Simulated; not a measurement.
Kr II, configuration [Ar] 3d10 4p5 5s2 (not the ground configuration).

Calculated with a radial shooting solver on a logarithmic mesh with Libxc functionals: scalar-relativistic Kohn-Sham, AM05, spin-polarised, spherical densities, finite nucleus; open shells are filled with parallel spins first; Fermi nuclear charge, rms radius 4.1884 fm.

Energy parts (Ry):
| part | energy |
|---|---|
| total | -5568.25451 |
| kinetic | 5694.12835 |
| electron-nucleus | -13373.51695 |
| Hartree | 2295.52267 |
| exchange-correlation | -184.38857 |

Orbitals (lengths in bohr, moments of r in powers of bohr; r(max) is where P^2 peaks):
[
 {"orbital": "1s up", "occ.": "1", "eigenvalue (Ry)": "-1041.142", "<1/r>": "36.72", "r(max)": "0.02711"},
 {"orbital": "1s down", "occ.": "1", "eigenvalue (Ry)": "-1041.135", "<1/r>": "36.72", "r(max)": "0.02711"},
 {"orbital": "2s up", "occ.": "1", "eigenvalue (Ry)": "-138.9048", "<1/r>": "8.154", "r(max)": "0.1544"},
 {"orbital": "2s down", "occ.": "1", "eigenvalue (Ry)": "-138.8999", "<1/r>": "8.154", "r(max)": "0.1544"},
 {"orbital": "2p up", "occ.": "3", "eigenvalue (Ry)": "-123.1254", "<1/r>": "7.979", "r(max)": "0.1234"},
 {"orbital": "2p down", "occ.": "3", "eigenvalue (Ry)": "-123.1181", "<1/r>": "7.979", "r(max)": "0.1235"},
 {"orbital": "3s up", "occ.": "1", "eigenvalue (Ry)": "-21.37247", "<1/r>": "2.699", "r(max)": "0.4674"},
 {"orbital": "3s down", "occ.": "1", "eigenvalue (Ry)": "-21.36386", "<1/r>": "2.699", "r(max)": "0.4674"},
 {"orbital": "3p up", "occ.": "3", "eigenvalue (Ry)": "-16.34678", "<1/r>": "2.548", "r(max)": "0.4633"},
 {"orbital": "3p down", "occ.": "3", "eigenvalue (Ry)": "-16.33677", "<1/r>": "2.549", "r(max)": "0.4634"},
 {"orbital": "3d up", "occ.": "5", "eigenvalue (Ry)": "-8.00967", "<1/r>": "2.278", "r(max)": "0.4101"},
 {"orbital": "3d down", "occ.": "5", "eigenvalue (Ry)": "-7.99659", "<1/r>": "2.280", "r(max)": "0.4100"},
 {"orbital": "4s up", "occ.": "0", "eigenvalue (Ry)": "-3.37171", "<1/r>": "0.9139", "r(max)": "1.297"},
 {"orbital": "4s down", "occ.": "0", "eigenvalue (Ry)": "-3.28440", "<1/r>": "0.9140", "r(max)": "1.295"},
 {"orbital": "4p up", "occ.": "3", "eigenvalue (Ry)": "-2.21284", "<1/r>": "0.7917", "r(max)": "1.446"},
 {"orbital": "4p down", "occ.": "2", "eigenvalue (Ry)": "-2.12949", "<1/r>": "0.7875", "r(max)": "1.447"},
 {"orbital": "4d up", "occ.": "0", "eigenvalue (Ry)": "-0.70622", "<1/r>": "0.5128", "r(max)": "2.013"},
 {"orbital": "5s up", "occ.": "1", "eigenvalue (Ry)": "-0.69659", "<1/r>": "0.3417", "r(max)": "3.429"},
 {"orbital": "5s down", "occ.": "1", "eigenvalue (Ry)": "-0.68879", "<1/r>": "0.3372", "r(max)": "3.470"},
 {"orbital": "4d down", "occ.": "0", "eigenvalue (Ry)": "-0.65959", "<1/r>": "0.4916", "r(max)": "2.072"}
]

The highest occupied level is 5s down at -9.372 eV. The configuration is held as typed, so some empty levels lie below it. The density falls to 0.001 e/bohr^3 at r = 5.05 bohr. The spin density at the nucleus is 0.1219 e/bohr^3 (1s -0.1884, 2s 0.0392, 3s 0.0105, 5s 0.2606).

Run time: the run behind this needed 0.17 s of wall time on one thread of Arm Neoverse V2. The host was shared, so the time is rough.
